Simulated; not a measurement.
Several starts with the same atoms were relaxed. [SnH3]+, drawn as [SnH3+]. Multiplicity 1 throughout.

Atoms are numbered as in this geometry, which each start damages in one way:

```xyz
4

Sn    -0.0028    -0.0013    -0.0008
H      0.6780    -0.4693     1.5210
H     -0.4062     1.6653    -0.2910
H     -0.2690    -1.1947    -1.2293
```
Charge +1, spin multiplicity 1.

Method: PBE/def2-TZVP with def2 ECPs, restricted as run.

```json
[
 {"": "A", "start": "bond Sn1-H2 stretched by 0.9 A", "first stationary point": "minimum", "final structure": "same bonds", "point group": "D3h", "ΔE (kcal/mol)": "0.0"},
 {"": "B", "start": "every atom displaced at random, sigma 0.20 A", "first stationary point": "minimum", "final structure": "same bonds", "point group": "D3h", "ΔE (kcal/mol)": "0.0"},
 {"": "C", "start": "every atom displaced at random, sigma 0.30 A", "first stationary point": "minimum", "final structure": "same bonds", "point group": "D3h", "ΔE (kcal/mol)": "0.0"},
 {"": "D", "start": "every atom displaced at random, sigma 0.10 A", "first stationary point": "minimum", "final structure": "same bonds", "point group": "D3h", "ΔE (kcal/mol)": "0.0"},
 {"": "E", "start": "every atom displaced at random, sigma 0.40 A", "first stationary point": "minimum", "final structure": "same bonds", "point group": "D3h", "ΔE (kcal/mol)": "0.0"},
 {"": "F", "start": "all coordinates scaled by 1.25", "first stationary point": "minimum", "final structure": "same bonds", "point group": "D3h", "ΔE (kcal/mol)": "0.0"},
 {"": "G", "start": "bond Sn1-H4 stretched by 0.9 A", "first stationary point": "minimum", "final structure": "same bonds", "point group": "D3h", "ΔE (kcal/mol)": "0.0"},
 {"": "H", "start": "all coordinates scaled by 0.88", "first stationary point": "minimum", "final structure": "same bonds", "point group": "D3h", "ΔE (kcal/mol)": "0.0"}
]
```

ΔE is the electronic energy of the final structure above the lowest one found. Bonds are judged by distance (1.2 times the sum of covalent radii, 1.32 for bridging hydrogen, 1.5 where pieces are held stiffly; atoms across a flat four-ring of two O, N, S or halogen bridges, and doubly bridged s-block atoms, are not joined). These are local relaxations, not a global search.
